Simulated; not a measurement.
Basis-set extrapolation for CH7BOSi2, SMILES `B1C[SiH2][SiH2]O1` (PBE0-D4/def2-TZVP geometry, frozen core). Multiplicity 1, RHF reference.

```csv
,def2-TZVPP,def2-QZVPP
HF,-719.527450,-719.552156
MP2 correlation,-0.742331,-0.796565
CCSD(T) correlation,-0.827910,not run
```

Energies in hartree. Use E(X) = E(∞) + A·exp(−7.88·√X) for Hartree–Fock and E(X) = E(∞) + B·X^(−2.97) for correlation, with X = 3 and 4, and add CCSD(T) minus MP2 of the smaller set to the MP2 limit.

Problem. What is the CCSD(T) energy at the basis-set limit?

Solution. HF limit: -719.552156 + (-0.024706) × 0.13774 = -719.55556. MP2 limit: -0.796565 + (-0.054234) × 0.74074 = -0.83674. Higher-order term: -0.827910 − (-0.742331) = -0.08558. Total: -720.47788 hartree, 76.9 kcal/mol below CCSD(T)/def2-TZVPP.

Wall times of runs on this molecule (12 atoms): PBE0-D4/def2-TZVPP single point, 3 s; CCSD(T)/def2-TZVPP single point, 2.5 min. They ran on 4 threads of Arm Neoverse V2. The hosts were shared, so the times are rough. The program was a development build.
